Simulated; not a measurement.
Results of a calculation; reference values are marked as such.
These are the eigenvalues of the occupied orbitals of an atom or ion with whole-number occupations (hartree). Code: a radial shooting solver on a logarithmic mesh with Libxc functionals. Model: non-relativistic Kohn-Sham, exchange-only LDA, spin-polarised, spherical densities, point nucleus.

1s up: -5148.420
1s down: -5148.419
2s up: -923.1648
2s down: -923.1580
2p up: -898.1380
2p down: -898.1324
3s up: -245.8619
3s down: -245.8586
3p up: -233.1305
3p down: -233.1275
3d up: -209.2547
3d down: -209.2504
4s up: -68.08357
4s down: -68.07844
4p up: -61.86806
4p down: -61.86273
4d up: -50.16803
4d down: -50.16204
4f up: -33.69245
4f down: -33.68692
5s up: -16.35768
5s down: -16.34661
5p up: -13.69511
5p down: -13.68363
5d up: -8.88057
5d down: -8.86704
6s up: -3.01209
6s down: -2.91028
5f up: -2.85187
5f down: -2.82625
6p up: -2.18917
6p down: -2.07151
6d up: -0.94946
7s up: -0.68402

Which element is it, and in what charge state? The configuration may be excited. Open shells, if any, are filled with parallel spins first.

Answer. Z = 108, hassium, charge +2: Hs2+ in [Rn] 5f14 6d5 7s1. The list shows which subshells hold electrons but not how many an open one holds; the 1s level, -5148.4 hartree, gives Z - s = 101.5 by -(Z - s)^2/2, which with screening narrows Z to a few neighbours, and the depths of the outer levels then fix element, charge and occupations together.

Timing: the run behind this took 0.34 s of wall time on one thread (processor not recorded).
